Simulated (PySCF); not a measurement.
Isomers of C7H9N3, mass 135.080 u with the commonest isotopes. Level of theory: PBE0/pcSseg-1 in PySCF (dipole) on a GFN2-xTB geometry, gas phase. One conformer each, none proved a minimum here; rigid rotors.

Problem. Order these by rotational constant C, largest first.
A. `[CH:1]#[C:2][c:3]1[n:4][n:5][n:6]([CH2:7][CH3:8])[c:9]1[CH3:10]` with N5–N6–C7–C8 92°
B. `[CH3:1][c:2]1[cH:3][n:4][c:5]([CH:6]2[CH2:7][CH2:8]2)[n:9][n:10]1` with N4–C5–C6–C7 33°
C. `[CH2:1]=[CH:2][n:3]1[n:4][cH:5][c:6]([CH:7]2[CH2:8][CH2:9]2)[n:10]1` with C1–C2–N3–N4 179°, C5–C6–C7–C8 -38°
D. `[CH:1]#[C:2][CH2:3][n:4]1[n:5][n:6][c:7]([CH3:8])[c:9]1[CH3:10]` with C2–C3–N4–N5 114°
E. `[CH:1]#[C:2][c:3]1[cH:4][n:5][n:6][n:7]1[CH:8]([CH3:9])[CH3:10]` with N6–N7–C8–C9 -119°
F. `[CH3:1][CH2:2][CH2:3][n:4]1[n:5][cH:6][cH:7][c:8]1[C:9]#[N:10]` with C1–C2–C3–N4 66°, C2–C3–N4–N5 -98°

Solution. E (939.5 MHz), F (854.7 MHz), D (803.5 MHz), A (749.7 MHz), B (729.3 MHz), C (680.5 MHz).

Problem. Order these by radius of gyration √(Σ m r²/M), smallest first.
A. `[CH:1]#[C:2][CH2:3][n:4]1[n:5][n:6][c:7]([CH3:8])[c:9]1[CH3:10]` with C2–C3–N4–N5 114°
B. `[CH2:1]=[CH:2][n:3]1[n:4][cH:5][c:6]([CH:7]2[CH2:8][CH2:9]2)[n:10]1` with C1–C2–N3–N4 179°, C5–C6–C7–C8 -38°
C. `[CH3:1][c:2]1[cH:3][n:4][c:5]([CH:6]2[CH2:7][CH2:8]2)[n:9][n:10]1` with N4–C5–C6–C7 33°
D. `[CH:1]#[C:2][c:3]1[cH:4][n:5][n:6][n:7]1[CH:8]([CH3:9])[CH3:10]` with N6–N7–C8–C9 -119°
E. `[CH:1]#[C:2][c:3]1[n:4][n:5][n:6]([CH2:7][CH3:8])[c:9]1[CH3:10]` with N5–N6–C7–C8 92°
F. `[CH3:1][c:2]1[n:3][n:4][n:5][cH:6][c:7]1[CH:8]1[CH2:9][CH2:10]1` with C6–C7–C8–C9 -34°

Solution. D (2.094 Å), F (2.179 Å), A (2.229 Å), E (2.275 Å), C (2.299 Å), B (2.376 Å).

Problem. Order these by rotational constant A, largest first.
A. `[CH:1]#[C:2][c:3]1[cH:4][n:5][n:6][n:7]1[CH:8]([CH3:9])[CH3:10]` with N6–N7–C8–C9 -119°
B. `[CH2:1]=[CH:2][n:3]1[n:4][cH:5][c:6]([CH:7]2[CH2:8][CH2:9]2)[n:10]1` with C1–C2–N3–N4 179°, C5–C6–C7–C8 -38°
C. `[CH3:1][c:2]1[n:3][n:4][n:5][cH:6][c:7]1[CH:8]1[CH2:9][CH2:10]1` with C6–C7–C8–C9 -34°
D. `[CH3:1][CH2:2][CH2:3][n:4]1[n:5][cH:6][cH:7][c:8]1[C:9]#[N:10]` with C1–C2–C3–N4 66°, C2–C3–N4–N5 -98°
E. `[CH3:1][c:2]1[cH:3][n:4][c:5]([CH:6]2[CH2:7][CH2:8]2)[n:9][n:10]1` with N4–C5–C6–C7 33°
F. `[CH:1]#[C:2][c:3]1[n:4][n:5][n:6]([CH2:7][CH3:8])[c:9]1[CH3:10]` with N5–N6–C7–C8 92°
G. `[CH:1]#[C:2][CH2:3][n:4]1[n:5][n:6][c:7]([CH3:8])[c:9]1[CH3:10]` with C2–C3–N4–N5 114°

Solution. E (4361 MHz), B (4146 MHz), F (2922 MHz), G (2595 MHz), C (2382 MHz), A (1734 MHz), D (1686 MHz).

| SMILES | point group | Ia (u·Å²) | Ib (u·Å²) | Ic (u·Å²) | κ | μa (D) | μb (D) | μc (D) |
| --- | --- | --- | --- | --- | --- | --- | --- | --- |
| Cc1cnc(C2CC2)nn1 | – | 115.89 | 619.49 | 692.92 | -0.95 | 0.45 | 2.57 | 0.09 |
| C#Cc1cnnn1C(C)C | Cs | 291.47 | 355.44 | 537.92 | 0.21 | 4.27 | 1.49 | 0.02 |
| C#CCn1nnc(C)c1C | C1 | 194.79 | 518.11 | 628.96 | -0.81 | 2.33 | 3.94 | 1.28 |
| Cc1nnncc1C1CC1 | near Cs | 212.19 | 450.32 | 619.88 | -0.61 | 5.96 | 2.37 | 0.04 |
| C#Cc1nnn(CC)c1C | C1 | 172.93 | 551.78 | 674.10 | -0.85 | 2.76 | 4.72 | 0.38 |
| CCCn1nccc1C#N | C1 | 299.74 | 377.06 | 591.29 | 0.17 | 1.50 | 1.69 | 0.07 |
| C=Cn1ncc(C2CC2)n1 | near Cs | 121.89 | 660.30 | 742.67 | -0.95 | 1.15 | 0.22 | 0.02 |
| C#Cc1nncn1CCC | C1 | 298.96 | 381.87 | 595.06 | 0.13 | 4.86 | 3.41 | 2.13 |

Cost: 8 timed runs behind this (PBE0/pcSseg-1 NMR shielding; inputs of 19 atoms) needed 27 s to 2 min of wall time each (median 42 s), on one thread of various Arm Neoverse and Intel Xeon processors (where recorded). Some hosts were shared with other jobs.
